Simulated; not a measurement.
Results of a calculation; reference values are marked as such.
Fr5+, configuration [Hg] 6p2.

Level of theory: scalar-relativistic Kohn-Sham, r2SCAN, spin-polarised, spherical densities, finite nucleus; open shells are filled with parallel spins first (spin-orbit coupling, left out, can overturn this in heavy ions); meta-GGA in the generalised Kohn-Sham scheme; Fermi nuclear charge, rms radius 5.6951 fm (a radial shooting solver on a logarithmic mesh with Libxc functionals).

Energy parts (eV):
| part | energy |
|---|---|
| total | -659759.93 |
| kinetic | 758998.19 |
| electron-nucleus | -1652272.30 |
| Hartree | 245124.23 |
| exchange-correlation | -11610.05 |

Orbitals (lengths in bohr, moments of r in powers of bohr):
orbital,occ.,eigenvalue (eV),<r>,<r^4>
1s up,1,-101483.3,0.01480,2.627e-07
1s down,1,-101483.2,0.01480,2.627e-07
2s up,1,-18644.01,0.06221,0.00003692
2s down,1,-18643.99,0.06221,0.00003692
2p up,3,-15771.56,0.05719,0.00003198
2p down,3,-15771.49,0.05719,0.00003198
3s up,1,-4653.433,0.1604,0.001308
3s down,1,-4653.396,0.1604,0.001308
3p up,3,-3840.659,0.1634,0.001506
3p down,3,-3840.610,0.1634,0.001506
3d up,5,-3071.363,0.1484,0.001161
3d down,5,-3071.311,0.1484,0.001161
4s up,1,-1174.981,0.3501,0.02738
4s down,1,-1174.881,0.3501,0.02737
4p up,3,-907.8770,0.3747,0.03721
4p down,3,-907.7769,0.3746,0.03719
4d up,5,-616.5901,0.3911,0.04827
4d down,5,-616.4753,0.3911,0.04824
4f up,7,-300.9676,0.3971,0.06423
4f down,7,-300.8394,0.3970,0.06417
5s up,1,-279.2580,0.7512,0.5628
5s down,1,-278.9638,0.7517,0.5639
5p up,3,-200.3307,0.8468,0.9383
5p down,3,-200.1276,0.8468,0.9337
5d up,5,-112.1202,1.025,2.214
5d down,5,-111.7456,1.019,2.126
6s up,1,-79.3893,1.668,13.35
6s down,1,-76.6280,1.642,12.63
6p up,2,-59.6184,1.946,24.69
6p down,0,-56.2307,1.931,24.19

The highest occupied level is 6p up at -59.618 eV. Summed over all electrons, <r^2> = 38.61 bohr^2, which gives a Langevin (diamagnetic) susceptibility term of -30.6 x 10^-6 cm^3/mol. The spin density at the nucleus is -42.46 e/bohr^3 (1s -2.96, 2s 1.32, 3s 1.90, 4s 1.78, 5s 7.07, 6s -51.58). Spin moment in Bohr magnetons: 2. For comparison, the ionisation energy in NIST's Atomic Spectra Database is 67 eV (theoretical). In exact Kohn-Sham theory the highest level is minus the ionisation energy, but local and semilocal functionals leave it too shallow, through self-interaction and a potential that decays too fast; potentials with the right tail come closer. The electron density at the nucleus is 4.457e+06 e/bohr^3 (large components only). The density falls to 0.001 e/bohr^3 at r = 3.36 bohr.

Timing: the run behind this took 0.62 s of wall time on one thread (processor not recorded).
